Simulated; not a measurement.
Born–Oppenheimer molecular dynamics of Cl$_{2}$GaH$_{3}$ (6 atoms, charge 0, multiplicity 1). It starts at the highest image of a converged band, a first-order saddle point between two minima.

Level of theory: RKS B3LYP/def2-SVP.

| Quantity | Value |
| --- | --- |
| ensemble | NVE (velocity Verlet) |
| time step | 0.5 fs |
| steps asked | 200 |
| starting velocities drawn for | 100 K |
| seed | 8449 |

First frame:

```xyz
6
Properties=species:S:1:pos:R:3
Ga 0.119 -0.243 -0.075
H 0.148 0.240 1.559
Cl 2.079 -0.013 -0.944
H -1.224 -0.108 -0.833
Cl 0.083 -2.329 1.313
H 0.128 -0.859 1.755
```

Question: What does the run give?

Answer: The run went to its last step.

```yaml
steps_done: 200
time_covered: 100 fs
mean_temperature_over_the_second_half: 1806 K
spread_of_the_potential_energy_over_the_second_half: 34.7 meV per atom
mean_potential_energy_of_the_second_half_above_the_start: -147.0 meV per atom
```

The conserved energy stayed within 0.04 meV per atom of its start (net change -0.0038 meV per atom), so the integration is sound. The kinetic energy rose, since the run started high on the potential surface and went downhill. It ends in pieces (Cl2GaH + H2), so much of that is their flight and rotation, not heat. A run of 0.1 ps of so small a system gives no equilibrium averages. The orbitals stay closed-shell, which can raise the energy where a bond breaks towards radicals; this wasn't checked here.

Question: What happens to the structure?

Answer: Between its relaxed ends the band would form Ga1–Cl5, H2–H6 and break Ga1–H2, Cl5–H6. These pairs go: Ga1–Cl5 2.51 → 2.47 Å, H2–H6 1.12 → 0.77 Å, Ga1–H2 1.70 → 7.39 Å, Cl5–H6 1.54 → 9.28 Å. In the last frame they stand as after the step (other bonds may differ from the relaxed reactants and products). It ends as Cl2GaH + H2. Pairs count as bonded within 1.25 times the sum of covalent radii (0.12 Å more for H–H). This is one draw of velocities; another would differ in detail.

Question: How do temperature and energy run in time?

Answer: 
| time (fs) | T (K) | potential energy less start (eV) | conserved less start (meV/atom) |
| --- | --- | --- | --- |
| 0 | 100 | 0.000 | 0.00 |
| 8 | 193 | -0.048 | 0.01 |
| 16 | 839 | -0.382 | 0.00 |
| 24 | 1755 | -0.856 | -0.02 |
| 32 | 2297 | -1.136 | -0.02 |
| 40 | 2389 | -1.184 | -0.03 |
| 48 | 1831 | -0.895 | -0.02 |
| 56 | 1372 | -0.658 | 0.02 |
| 64 | 2080 | -1.024 | -0.02 |
| 72 | 2479 | -1.230 | -0.02 |
| 80 | 2042 | -1.004 | 0.00 |
| 88 | 1515 | -0.732 | 0.01 |
| 96 | 1390 | -0.667 | 0.00 |

The run took 5.4 min on 2 threads of Arm Neoverse V1, on a shared host, peak memory 0.2 GiB.
